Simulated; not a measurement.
**Molecular dynamics of AlCl3H3N**

Input:

```yaml
crystal:
  periodic: [false, false, false]
  atoms:
    - { symbol: Al, position_ang: [-0.9026, 0.4974, -0.5775] }
    - { symbol: "N", position_ang: [0.4518, -0.9452, 0.4702] }
    - { symbol: Cl, position_ang: [-0.8263, 0.1396, -2.5598] }
    - { symbol: Cl, position_ang: [-2.358, 1.033, 0.7113] }
    - { symbol: H, position_ang: [1.1087, 0.2169, 0.4939] }
    - { symbol: Cl, position_ang: [1.1906, 1.9135, 0.0465] }
    - { symbol: H, position_ang: [0.3038, -1.2371, 1.4258] }
    - { symbol: H, position_ang: [1.0321, -1.6179, -0.0103] }
magnetization:
  spin_polarized: true
basis:
  gaussian: { orbitals: "6-31G" }
hamiltonian:
  xc: pbe
md:
  timestep: 0.5
  n_steps: 150
  ensemble: nve
  temperature: 600.0
  initial_velocities: maxwell_boltzmann
  seed: 288852
```

Command:

```bash
$ dft run input.yaml --threads 1 --pin off --max-ram 2048MiB --backend cpu --events-out ev --progress --plain --runs-dir out
```

It starts from a rough guess of a transition structure, not a stationary point.

Output, in part (one step line in 2, the closing report, with atoms numbered from 0):

```
md step     0: t =     0.00 fs  T =   600.0 K  F+E_penalty+E_count = -45683.45763765 eV  E_kin = 0.465336 eV  conserved = -45682.99230166 eV  (26 SCF iters)
md step     2: t =     1.00 fs  T =   647.5 K  F+E_penalty+E_count = -45683.49486978 eV  E_kin = 0.502212 eV  conserved = -45682.99265807 eV  (27 SCF iters)
md step     4: t =     2.00 fs  T =   734.8 K  F+E_penalty+E_count = -45683.56189591 eV  E_kin = 0.569867 eV  conserved = -45682.99202854 eV  (27 SCF iters)
md step     6: t =     3.00 fs  T =   899.6 K  F+E_penalty+E_count = -45683.68999313 eV  E_kin = 0.697687 eV  conserved = -45682.99230651 eV  (26 SCF iters)
md step     8: t =     4.00 fs  T =  1114.7 K  F+E_penalty+E_count = -45683.86017189 eV  E_kin = 0.864503 eV  conserved = -45682.99566870 eV  (27 SCF iters)
md step    10: t =     5.00 fs  T =  1157.7 K  F+E_penalty+E_count = -45683.89816711 eV  E_kin = 0.897838 eV  conserved = -45683.00032901 eV  (23 SCF iters)
md step    12: t =     6.00 fs  T =   864.8 K  F+E_penalty+E_count = -45683.66291072 eV  E_kin = 0.670720 eV  conserved = -45682.99219061 eV  (23 SCF iters)
md step    14: t =     7.00 fs  T =   861.5 K  F+E_penalty+E_count = -45683.65497024 eV  E_kin = 0.668115 eV  conserved = -45682.98685506 eV  (23 SCF iters)
md step    16: t =     8.00 fs  T =  1435.2 K  F+E_penalty+E_count = -45684.11218004 eV  E_kin = 1.113091 eV  conserved = -45682.99908855 eV  (23 SCF iters)
md step    18: t =     9.00 fs  T =  1830.6 K  F+E_penalty+E_count = -45684.41869212 eV  E_kin = 1.419741 eV  conserved = -45682.99895132 eV  (23 SCF iters)
md step    20: t =    10.00 fs  T =  1864.4 K  F+E_penalty+E_count = -45684.44185418 eV  E_kin = 1.445924 eV  conserved = -45682.99593056 eV  (26 SCF iters)
md step    22: t =    11.00 fs  T =  1709.7 K  F+E_penalty+E_count = -45684.31969680 eV  E_kin = 1.325963 eV  conserved = -45682.99373342 eV  (24 SCF iters)
md step    24: t =    12.00 fs  T =  1534.3 K  F+E_penalty+E_count = -45684.18188972 eV  E_kin = 1.189942 eV  conserved = -45682.99194792 eV  (25 SCF iters)
md step    26: t =    13.00 fs  T =  1478.8 K  F+E_penalty+E_count = -45684.13789625 eV  E_kin = 1.146906 eV  conserved = -45682.99098990 eV  (26 SCF iters)
md step    28: t =    14.00 fs  T =  1619.8 K  F+E_penalty+E_count = -45684.24759606 eV  E_kin = 1.256284 eV  conserved = -45682.99131240 eV  (25 SCF iters)
md step    30: t =    15.00 fs  T =  1926.9 K  F+E_penalty+E_count = -45684.48813749 eV  E_kin = 1.494423 eV  conserved = -45682.99371413 eV  (25 SCF iters)
md step    32: t =    16.00 fs  T =  2207.4 K  F+E_penalty+E_count = -45684.71106748 eV  E_kin = 1.711966 eV  conserved = -45682.99910134 eV  (25 SCF iters)
md step    34: t =    17.00 fs  T =  2115.8 K  F+E_penalty+E_count = -45684.64238740 eV  E_kin = 1.640945 eV  conserved = -45683.00144278 eV  (24 SCF iters)
md step    36: t =    18.00 fs  T =  1710.9 K  F+E_penalty+E_count = -45684.31390890 eV  E_kin = 1.326928 eV  conserved = -45682.98698056 eV  (23 SCF iters)
md step    38: t =    19.00 fs  T =  1907.0 K  F+E_penalty+E_count = -45684.47003366 eV  E_kin = 1.478991 eV  conserved = -45682.99104236 eV  (23 SCF iters)
md step    40: t =    20.00 fs  T =  2484.6 K  F+E_penalty+E_count = -45684.93020596 eV  E_kin = 1.926973 eV  conserved = -45683.00323324 eV  (23 SCF iters)
md step    42: t =    21.00 fs  T =  2563.8 K  F+E_penalty+E_count = -45684.98849932 eV  E_kin = 1.988412 eV  conserved = -45683.00008716 eV  (26 SCF iters)
md step    44: t =    22.00 fs  T =  2196.7 K  F+E_penalty+E_count = -45684.69823950 eV  E_kin = 1.703649 eV  conserved = -45682.99459025 eV  (26 SCF iters)
md step    46: t =    23.00 fs  T =  1764.1 K  F+E_penalty+E_count = -45684.35920634 eV  E_kin = 1.368198 eV  conserved = -45682.99100788 eV  (25 SCF iters)
md step    48: t =    24.00 fs  T =  1548.7 K  F+E_penalty+E_count = -45684.19086354 eV  E_kin = 1.201145 eV  conserved = -45682.98971855 eV  (25 SCF iters)
md step    50: t =    25.00 fs  T =  1655.1 K  F+E_penalty+E_count = -45684.27450456 eV  E_kin = 1.283646 eV  conserved = -45682.99085850 eV  (27 SCF iters)
md step    52: t =    26.00 fs  T =  1984.9 K  F+E_penalty+E_count = -45684.53474045 eV  E_kin = 1.539399 eV  conserved = -45682.99534134 eV  (26 SCF iters)
md step    54: t =    27.00 fs  T =  2192.3 K  F+E_penalty+E_count = -45684.70302317 eV  E_kin = 1.700282 eV  conserved = -45683.00274158 eV  (25 SCF iters)
md step    56: t =    28.00 fs  T =  1851.1 K  F+E_penalty+E_count = -45684.43576178 eV  E_kin = 1.435650 eV  conserved = -45683.00011218 eV  (26 SCF iters)
md step    58: t =    29.00 fs  T =  1403.3 K  F+E_penalty+E_count = -45684.07035849 eV  E_kin = 1.088361 eV  conserved = -45682.98199724 eV  (25 SCF iters)
md step    60: t =    30.00 fs  T =  1874.0 K  F+E_penalty+E_count = -45684.45102615 eV  E_kin = 1.453428 eV  conserved = -45682.99759784 eV  (26 SCF iters)
md step    62: t =    31.00 fs  T =  2399.3 K  F+E_penalty+E_count = -45684.86605598 eV  E_kin = 1.860815 eV  conserved = -45683.00524076 eV  (26 SCF iters)
md step    64: t =    32.00 fs  T =  2240.1 K  F+E_penalty+E_count = -45684.73534904 eV  E_kin = 1.737352 eV  conserved = -45682.99799708 eV  (27 SCF iters)
md step    66: t =    33.00 fs  T =  1763.4 K  F+E_penalty+E_count = -45684.35976655 eV  E_kin = 1.367618 eV  conserved = -45682.99214856 eV  (27 SCF iters)
md step    68: t =    34.00 fs  T =  1407.6 K  F+E_penalty+E_count = -45684.08150039 eV  E_kin = 1.091695 eV  conserved = -45682.98980507 eV  (28 SCF iters)
md step    70: t =    35.00 fs  T =  1369.8 K  F+E_penalty+E_count = -45684.05243901 eV  E_kin = 1.062390 eV  conserved = -45682.99004877 eV  (28 SCF iters)
md step    72: t =    36.00 fs  T =  1630.6 K  F+E_penalty+E_count = -45684.25740552 eV  E_kin = 1.264617 eV  conserved = -45682.99278898 eV  (26 SCF iters)
md step    74: t =    37.00 fs  T =  1965.2 K  F+E_penalty+E_count = -45684.52269539 eV  E_kin = 1.524093 eV  conserved = -45682.99860272 eV  (27 SCF iters)
md step    76: t =    38.00 fs  T =  1957.9 K  F+E_penalty+E_count = -45684.52247417 eV  E_kin = 1.518448 eV  conserved = -45683.00402600 eV  (27 SCF iters)
md step    78: t =    39.00 fs  T =  1424.1 K  F+E_penalty+E_count = -45684.09620046 eV  E_kin = 1.104439 eV  conserved = -45682.99176194 eV  (26 SCF iters)
md step    80: t =    40.00 fs  T =  1306.2 K  F+E_penalty+E_count = -45683.99811683 eV  E_kin = 1.013008 eV  conserved = -45682.98510868 eV  (27 SCF iters)
md step    82: t =    41.00 fs  T =  1922.7 K  F+E_penalty+E_count = -45684.49635093 eV  E_kin = 1.491170 eV  conserved = -45683.00518109 eV  (27 SCF iters)
md step    84: t =    42.00 fs  T =  2040.8 K  F+E_penalty+E_count = -45684.58545282 eV  E_kin = 1.582774 eV  conserved = -45683.00267924 eV  (27 SCF iters)
md step    86: t =    43.00 fs  T =  1560.1 K  F+E_penalty+E_count = -45684.20435448 eV  E_kin = 1.209959 eV  conserved = -45682.99439592 eV  (27 SCF iters)
md step    88: t =    44.00 fs  T =  1028.2 K  F+E_penalty+E_count = -45683.78747608 eV  E_kin = 0.797444 eV  conserved = -45682.99003204 eV  (27 SCF iters)
md step    90: t =    45.00 fs  T =   797.5 K  F+E_penalty+E_count = -45683.60749404 eV  E_kin = 0.618475 eV  conserved = -45682.98901889 eV  (28 SCF iters)
md step    92: t =    46.00 fs  T =   955.8 K  F+E_penalty+E_count = -45683.73191624 eV  E_kin = 0.741266 eV  conserved = -45682.99064985 eV  (28 SCF iters)
md step    94: t =    47.00 fs  T =  1366.0 K  F+E_penalty+E_count = -45684.05489460 eV  E_kin = 1.059443 eV  conserved = -45682.99545166 eV  (27 SCF iters)
md step    96: t =    48.00 fs  T =  1657.3 K  F+E_penalty+E_count = -45684.28818408 eV  E_kin = 1.285348 eV  conserved = -45683.00283570 eV  (27 SCF iters)
md step    98: t =    49.00 fs  T =  1393.9 K  F+E_penalty+E_count = -45684.08210229 eV  E_kin = 1.081067 eV  conserved = -45683.00103574 eV  (27 SCF iters)
md step   100: t =    50.00 fs  T =   986.5 K  F+E_penalty+E_count = -45683.74653776 eV  E_kin = 0.765124 eV  conserved = -45682.98141355 eV  (26 SCF iters)
md step   102: t =    51.00 fs  T =  1533.7 K  F+E_penalty+E_count = -45684.18814719 eV  E_kin = 1.189473 eV  conserved = -45682.99867442 eV  (26 SCF iters)
md step   104: t =    52.00 fs  T =  2095.3 K  F+E_penalty+E_count = -45684.63159777 eV  E_kin = 1.625037 eV  conserved = -45683.00656120 eV  (27 SCF iters)
md step   106: t =    53.00 fs  T =  1900.3 K  F+E_penalty+E_count = -45684.47091663 eV  E_kin = 1.473773 eV  conserved = -45682.99714324 eV  (27 SCF iters)
md step   108: t =    54.00 fs  T =  1448.7 K  F+E_penalty+E_count = -45684.11455974 eV  E_kin = 1.123571 eV  conserved = -45682.99098849 eV  (27 SCF iters)
md step   110: t =    55.00 fs  T =  1213.9 K  F+E_penalty+E_count = -45683.93060792 eV  E_kin = 0.941479 eV  conserved = -45682.98912886 eV  (27 SCF iters)
md step   112: t =    56.00 fs  T =  1358.4 K  F+E_penalty+E_count = -45684.04351732 eV  E_kin = 1.053525 eV  conserved = -45682.98999245 eV  (27 SCF iters)
md step   114: t =    57.00 fs  T =  1810.2 K  F+E_penalty+E_count = -45684.39763791 eV  E_kin = 1.403943 eV  conserved = -45682.99369504 eV  (26 SCF iters)
md step   116: t =    58.00 fs  T =  2268.7 K  F+E_penalty+E_count = -45684.76059314 eV  E_kin = 1.759522 eV  conserved = -45683.00107084 eV  (27 SCF iters)
md step   118: t =    59.00 fs  T =  2231.3 K  F+E_penalty+E_count = -45684.73637611 eV  E_kin = 1.730481 eV  conserved = -45683.00589538 eV  (27 SCF iters)
md step   120: t =    60.00 fs  T =  1655.3 K  F+E_penalty+E_count = -45684.27052891 eV  E_kin = 1.283816 eV  conserved = -45682.98671315 eV  (24 SCF iters)
md step   122: t =    61.00 fs  T =  1823.1 K  F+E_penalty+E_count = -45684.40333327 eV  E_kin = 1.413920 eV  conserved = -45682.98941283 eV  (24 SCF iters)
md step   124: t =    62.00 fs  T =  2569.0 K  F+E_penalty+E_count = -45685.00057895 eV  E_kin = 1.992423 eV  conserved = -45683.00815570 eV  (24 SCF iters)
md step   126: t =    63.00 fs  T =  2591.1 K  F+E_penalty+E_count = -45685.01043323 eV  E_kin = 2.009586 eV  conserved = -45683.00084713 eV  (23 SCF iters)
md step   128: t =    64.00 fs  T =  2107.8 K  F+E_penalty+E_count = -45684.62750152 eV  E_kin = 1.634692 eV  conserved = -45682.99280907 eV  (23 SCF iters)
md step   130: t =    65.00 fs  T =  1691.0 K  F+E_penalty+E_count = -45684.30094441 eV  E_kin = 1.311480 eV  conserved = -45682.98946431 eV  (23 SCF iters)
md step   132: t =    66.00 fs  T =  1621.1 K  F+E_penalty+E_count = -45684.24651228 eV  E_kin = 1.257239 eV  conserved = -45682.98927376 eV  (25 SCF iters)
md step   134: t =    67.00 fs  T =  1915.7 K  F+E_penalty+E_count = -45684.47769496 eV  E_kin = 1.485777 eV  conserved = -45682.99191837 eV  (25 SCF iters)
md step   136: t =    68.00 fs  T =  2355.9 K  F+E_penalty+E_count = -45684.82532126 eV  E_kin = 1.827166 eV  conserved = -45682.99815499 eV  (24 SCF iters)
md step   138: t =    69.00 fs  T =  2484.7 K  F+E_penalty+E_count = -45684.93235131 eV  E_kin = 1.927070 eV  conserved = -45683.00528163 eV  (24 SCF iters)
md step   140: t =    70.00 fs  T =  1970.6 K  F+E_penalty+E_count = -45684.52428822 eV  E_kin = 1.528282 eV  conserved = -45682.99600578 eV  (24 SCF iters)
md step   142: t =    71.00 fs  T =  1665.6 K  F+E_penalty+E_count = -45684.27385650 eV  E_kin = 1.291763 eV  conserved = -45682.98209376 eV  (23 SCF iters)
md step   144: t =    72.00 fs  T =  2255.2 K  F+E_penalty+E_count = -45684.75479356 eV  E_kin = 1.749051 eV  conserved = -45683.00574224 eV  (24 SCF iters)
md step   146: t =    73.00 fs  T =  2395.6 K  F+E_penalty+E_count = -45684.86196455 eV  E_kin = 1.857921 eV  conserved = -45683.00404379 eV  (23 SCF iters)
md step   148: t =    74.00 fs  T =  1867.7 K  F+E_penalty+E_count = -45684.44269494 eV  E_kin = 1.448476 eV  conserved = -45682.99421850 eV  (24 SCF iters)
md step   150: t =    75.00 fs  T =  1301.7 K  F+E_penalty+E_count = -45683.99915913 eV  E_kin = 1.009523 eV  conserved = -45682.98963606 eV  (26 SCF iters)
Total energy: -45683.99920157 eV, -1678.8560049307 hartree
Atom 0 at    -0.728892     0.684741    -0.526394 Å, force     3.478169     0.035230     1.661764 eV/Å
Atom 1 at    -0.073943    -1.314800     0.509754 Å, force     0.693187     1.295444     0.756313 eV/Å
Atom 2 at    -0.770732     0.112333    -2.529295 Å, force    -0.207288    -0.523652    -1.860585 eV/Å
Atom 3 at    -2.345829     0.913268     0.768478 Å, force    -1.680565     0.440567     1.090885 eV/Å
Atom 4 at     0.554755    -0.852899     1.444266 Å, force    -2.559019    -2.293979    -3.201180 eV/Å
Atom 5 at     1.264424     2.118753    -0.095328 Å, force    -1.544768    -1.162216    -0.200131 eV/Å
Atom 6 at    -0.992732    -1.923480     0.664870 Å, force     2.525729     1.621356     0.337560 eV/Å
Atom 7 at     0.559919    -1.789185    -0.213141 Å, force    -0.705445     0.587251     1.415373 eV/Å
Dipole moment:    -0.001727    -1.293410     0.455609 e Å
```

All steps were run. The conserved energy stayed within 2 meV per atom of its start (net change 0.33 meV per atom), so the integration is sound. The kinetic energy rose, since the run started high on the potential surface and went downhill. A run of 0.075 ps of so small a system gives no equilibrium averages. The orbitals were unrestricted but ended closed-shell. Limits of this set-up: no polarisation functions.

The planned step would form Al1–Cl6, N2–H5 and break Al1–N2, H5–Cl6. These pairs go: Al1–Cl6 2.60 → 2.49 Å, N2–H5 1.34 → 1.22 Å, Al1–N2 2.24 → 2.35 Å, H5–Cl6 1.76 → 3.42 Å. In the last frame they stand neither as before nor as after the step (other bonds may differ from the relaxed reactants and products). It ends as one piece, AlCl3H3N. Pairs count as bonded within 1.25 times the sum of covalent radii (0.12 Å more for H–H).

Last frame:

```xyz
8
Properties=species:S:1:pos:R:3
Al -0.729 0.685 -0.526
N -0.074 -1.315 0.510
Cl -0.771 0.112 -2.529
Cl -2.346 0.913 0.768
H 0.555 -0.853 1.444
Cl 1.264 2.119 -0.095
H -0.993 -1.923 0.665
H 0.560 -1.789 -0.213
```

Time of the run: 14 min on 1 thread of Arm Neoverse V1, with other jobs on the host, peak memory 0.14 GiB.
